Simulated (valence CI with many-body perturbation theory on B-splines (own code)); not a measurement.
Results of a calculation; reference values are marked as such.
# Hyperfine factors and g values of Fl⁷³⁺

Level of theory: valence CI with perturbative core correlation (CI+MBPT): five valence electrons over a frozen Dirac-Fock core [Kr], radial functions for each j: 7 s, 7 p, 8 d, 6 f, 4 g, 1 h, with the one-electron correlation potential Σ1 (screened to all orders), the two-electron term Σ2, the three-electron term Σ3, Breit, model QED; selected single and double excitations, second order for the rest (own B-spline code, finite nucleus).

No measured spectrum was set against this ion. As an estimate, large intervals hold to a few tenths of a per cent, small ones and those within an open d or f shell to about a per cent. The list stops below the first excitations out of the core. Only levels of the ground parity were solved; by the run's estimate the other parity begins above the list, which can be wrong where configurations are misplaced. The start configuration was taken from a lighter ion of the sequence.

A/g_I is the dipole constant over the nuclear g factor μ/I (μ in nuclear magnetons, uniformly magnetised nucleus), B/Q the quadrupole constant per barn. Both hold the static response of the core; the bare values leave it out. Large factors of s and p1/2 electrons are usually good to 5 to 10 %; those of open d and f shells near neutrality can be off by tens of per cent, and small factors of p3/2, d and f electrons come from cancelling terms and can be off by a factor of two or in sign, in half-filled shells by more. B is blank for J = 1/2, where it vanishes, and for nearly pure S terms. Energies count from the lowest level.

Levels are named by their leading jj configuration (3d3/2^4 stands for four electrons in 3d with j = 3/2), which in mixed levels can hold well under half, so a name can repeat and another be missing. Letters in brackets count levels of one name in rising energy.

```json
{"Level": "(4d3/2^4 4d5/2) J=5/2", "E (cm⁻¹)": "0", "g": "1.207", "A/g_I (MHz)": "51900", "A/g_I bare": "56300", "B/Q (MHz/b)": "125000", "B/Q bare": "119000"}
{"Level": "(4d3/2^3 4d5/2^2) J=5/2 [a]", "E (cm⁻¹)": "1303800", "g": "1.304", "A/g_I (MHz)": "24400", "A/g_I bare": "29600", "B/Q (MHz/b)": "34000", "B/Q bare": "31600"}
{"Level": "(4d3/2^3 4d5/2^2) J=7/2 [a]", "E (cm⁻¹)": "1366600", "g": "1.167", "A/g_I (MHz)": "58300", "A/g_I bare": "62000", "B/Q (MHz/b)": "150000", "B/Q bare": "144000"}
{"Level": "(4d3/2^3 4d5/2^2) J=11/2", "E (cm⁻¹)": "1377800", "g": "1.082", "A/g_I (MHz)": "82700", "A/g_I bare": "85700", "B/Q (MHz/b)": "-35400", "B/Q bare": "-36400"}
{"Level": "(4d3/2^3 4d5/2^2) J=3/2 [a]", "E (cm⁻¹)": "1378800", "g": "1.092", "A/g_I (MHz)": "83800", "A/g_I bare": "87200", "B/Q (MHz/b)": "114000", "B/Q bare": "109000"}
{"Level": "(4d3/2^3 4d5/2^2) J=9/2", "E (cm⁻¹)": "1410000", "g": "1.121", "A/g_I (MHz)": "71800", "A/g_I bare": "75100", "B/Q (MHz/b)": "143000", "B/Q bare": "137000"}
{"Level": "(4d3/2^3 4d5/2^2) J=5/2 [b]", "E (cm⁻¹)": "1434300", "g": "1.113", "A/g_I (MHz)": "74500", "A/g_I bare": "77800", "B/Q (MHz/b)": "-15800", "B/Q bare": "-14800"}
{"Level": "(4d3/2^3 4d5/2^2) J=7/2 [b]", "E (cm⁻¹)": "1455800", "g": "1.047", "A/g_I (MHz)": "92900", "A/g_I bare": "95600", "B/Q (MHz/b)": "-171000", "B/Q bare": "-164000"}
{"Level": "(4d3/2^3 4d5/2^2) J=1/2", "E (cm⁻¹)": "1466600", "g": "1.660", "A/g_I (MHz)": "-60700", "A/g_I bare": "-51300", "B/Q (MHz/b)": "", "B/Q bare": ""}
{"Level": "(4d3/2^3 4d5/2^2) J=3/2 [b]", "E (cm⁻¹)": "1570900", "g": "0.813", "A/g_I (MHz)": "153000", "A/g_I bare": "153000", "B/Q (MHz/b)": "-166000", "B/Q bare": "-160000"}
```

Run time: the calculation behind this needed 2.4 min of wall time on one thread of Arm Neoverse V1. The host was shared with other jobs.
